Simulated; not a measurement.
Total energies of `C[B-](C)([NH3+])O`.

Cartesian coordinates in Å:
```
C -0.405 -0.387 -1.509
B -0.312 0.119 0.016
C -0.139 -1.028 1.135
N 1.152 1.013 0.061
O -1.300 1.130 0.313
H -1.310 -0.988 -1.640
H 0.436 -1.018 -1.820
H -0.481 0.443 -2.222
H -1.033 -1.660 1.162
H -0.008 -0.627 2.150
H 0.705 -1.701 0.944
H 1.953 0.481 -0.261
H 1.335 1.346 1.002
H 1.028 1.821 -0.541
H -1.622 1.056 1.211
```

The species carries charge 0 and has multiplicity 1. The structure was optimised at the PBE0-D4/def2-TZVP level. It is one conformer, not always the lowest. Basis def2-TZVPP.

RPA on PBE orbitals: Hartree–Fock energy of these orbitals -235.67368 Eh, correlation -1.56213 Eh (frozen core).

```json
{"functional": "LDA (SPW92)", "energy without D4 (Eh)": "-235.17062", "D4 term (kJ/mol)": "–"}
{"functional": "revPBE", "energy without D4 (Eh)": "-237.15236", "D4 term (kJ/mol)": "-89.1"}
{"functional": "BLYP", "energy without D4 (Eh)": "-237.12567", "D4 term (kJ/mol)": "-58.5"}
{"functional": "r2SCAN", "energy without D4 (Eh)": "-237.09667", "D4 term (kJ/mol)": "-6.8"}
{"functional": "B97M-V", "energy without D4 (Eh)": "-237.21598", "D4 term (kJ/mol)": "–"}
{"functional": "PBE0", "energy without D4 (Eh)": "-236.95133", "D4 term (kJ/mol)": "-22.0"}
{"functional": "B3LYP", "energy without D4 (Eh)": "-237.24900", "D4 term (kJ/mol)": "-41.6"}
{"functional": "r2SCANh", "energy without D4 (Eh)": "-237.08688", "D4 term (kJ/mol)": "-7.1"}
{"functional": "HSE06 (plane-wave form)", "energy without D4 (Eh)": "-236.93762", "D4 term (kJ/mol)": "-20.2"}
{"functional": "BHLYP", "energy without D4 (Eh)": "-237.09615", "D4 term (kJ/mol)": "-28.4"}
{"functional": "CAM-B3LYP", "energy without D4 (Eh)": "-237.12050", "D4 term (kJ/mol)": "-21.9"}
{"functional": "LC-ωPBE", "energy without D4 (Eh)": "-237.09680", "D4 term (kJ/mol)": "–"}
{"functional": "ωB97X-V", "energy without D4 (Eh)": "-237.16272", "D4 term (kJ/mol)": "–"}
{"functional": "ωB97M-V", "energy without D4 (Eh)": "-237.11784", "D4 term (kJ/mol)": "–"}
```

**Question.** Give the same for PBE, r2SCAN0, B2PLYP, PBE-QIDH. (Estimate.)

**Answer.** Computed: 
| functional | energy without D4 (Eh) | D4 term (kJ/mol) |
| --- | --- | --- |
| PBE | -236.92002 | -26.3 |
| r2SCAN0 | -237.07316 | -7.7 |
| B2PLYP | -237.03342 | – |
| PBE-QIDH | -236.92510 | – |

B3LYP takes the VWN-RPA correlation (the form of Gaussian; ORCA's B3LYP/G). HSE06 is the plane-wave form, built on full-range PBE exchange. The double hybrids freeze the cores in their second-order part.

LC-ωPBE has ω = 0.4 bohr⁻¹.

Wall times of runs on this molecule (15 atoms): LC-wPBE/def2-TZVPP single point, 2.5 s; PBE0-D4/def2-TZVPP single point, 3 s; wB97X-V/def2-TZVPP single point, 8 s; wB97M-V/def2-TZVPP single point, 12 s; PBE0-D4/def2-TZVP relaxation, 78 s; PBE0-D4/def2-TZVP vibrational analysis, 3.1 min. They ran on 4 threads of Arm Neoverse V2. The hosts were shared, so the times are rough. The program was a development build.
